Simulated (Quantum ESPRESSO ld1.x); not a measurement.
Hf3+, configuration [Xe] 4f14 5d1 (the NIST ground configuration).

Calculated with ld1.x of Quantum ESPRESSO 7.5: Dirac Kohn-Sham, PW91, spin-unpolarised, spherical densities, point nucleus; open shells are shared between the two j in proportion to 2j + 1; speed of light set to 102.777 atomic units (0.75 times the physical value, a model run).

Energy parts (hartree):
part                     energy
total                 -15911.78
kinetic                20277.28
electron-nucleus      -41873.77
Hartree                 6014.42
exchange-correlation    -329.71

Orbitals (lengths in bohr, moments of r in powers of bohr; <r^-3> diverges for s and p1/2; r(90%) holds 90 % of the orbital's charge):
orbital  occ.  eigenvalue (hartree)   <1/r>  r(90%)  <r^-3>  small-component weight
1s1/2       2            -2594.0916   99.78  0.0318       -                1.41e-01
2s1/2       2             -463.9355   25.03   0.114       -                3.26e-02
2p1/2       2             -441.8358   24.86  0.0988       -                3.27e-02
2p3/2       4             -348.6957   17.60   0.119   16530                2.69e-02
3s1/2       2             -107.1381   8.753   0.284       -                1.06e-02
3p1/2       2              -97.7685   8.614   0.276       -                1.05e-02
3p3/2       4              -77.6015   6.756   0.314    3855                8.82e-03
3d3/2       4              -63.3581   6.622   0.287   651.9                8.59e-03
3d5/2       6              -59.6989   6.277   0.297   493.4                8.20e-03
4s1/2       2              -23.0357   3.564   0.624       -                3.52e-03
4p1/2       2              -19.2374   3.429   0.640       -                3.36e-03
4p3/2       4              -14.5435   2.803   0.730   895.9                2.73e-03
4d3/2       4               -8.9205   2.570   0.786   132.7                2.37e-03
4d5/2       6               -8.2119   2.447   0.817   96.76                2.23e-03
5s1/2       2               -3.9860   1.331    1.50       -                7.79e-04
5p1/2       2               -2.8758   1.185    1.68       -                6.36e-04
5p3/2       4               -2.2227  0.9758    1.97   119.3                4.69e-04
4f5/2       6               -1.5076   1.903    1.17   15.56                1.45e-03
4f7/2       8               -1.4014   1.847    1.22   14.22                1.38e-03
5d3/2     0.4               -1.0062  0.6680    2.94   8.564                2.23e-04
5d5/2     0.6               -0.9620  0.6358    3.07   6.067                2.04e-04

The highest occupied level is 5d5/2 at -26.178 eV. The density falls to 0.001 e/bohr^3 at r = 3.31 bohr.

The run behind this took 0.82 s of wall time on one thread (processor not recorded).
